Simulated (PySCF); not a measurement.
## What the settings do

Molecule: `C/C=C/C#CC#N`, C6H5N; geometry GFN2-xTB.

Bonds (- single, = double, # triple, : aromatic): C1-C2 1.485 Å, C2=C3 1.335 Å, C3-C4 1.399 Å, C4#C5 1.214 Å, C5-C6 1.357 Å, C6#N7 1.151 Å. C1 carries H8, H9, H10; C2 carries H11; C3 carries H12. Stereochemistry as in C/C=C/C#CC#N.

All runs: PySCF, non-relativistic, gas phase unless a solvent (IEF-PCM) is named; grid level 2, GIAOs and SCF threshold 1e-9 unless changed. The yardstick, PBE0/pcSseg-1, gives these isotropic shieldings σ (ppm, equivalent atoms averaged): C2 23.0, C3 73.7, C6 75.2, C4 102.6, C5 113.1, N7 -48.2, H12 25.90.

Q: What do these inputs give? (1) LC-wPBE/MINI; (2) PBE0/6-311G**; conv 0.1; max_cycle 80; charge 1; altered: charge 1

A: 
```tsv
run	outcome	functions	wall time	C2	C3	C6	C4	C5	N7	H12
1	converged	40	14 s	90.6	129.0	150.6	174.1	169.3	-18.2	24.53
2	refused	–	0.03 s	–	–	–	–	–	–	–
```

Times are on 1 thread of an Intel Xeon, shared host.

Q: Comment on the technical settings and failures.

A: 
- Run 1: The functional and orbital basis differ from the yardstick's, which in itself moves the values. With 40 functions the basis is far too small for magnetic properties.
- Run 2: The program stopped with: RuntimeError: Electron number 47 and spin 0 are not consistent
Note mol.spin = 2S = Nalpha - Nbeta, not 2S+1 Charge 1 and multiplicity 1 describe another species than the intended molecule, on its geometry.

Runs 1, 2 were set up unsoundly or failed; their numbers aren't to be quoted as properties of the molecule.
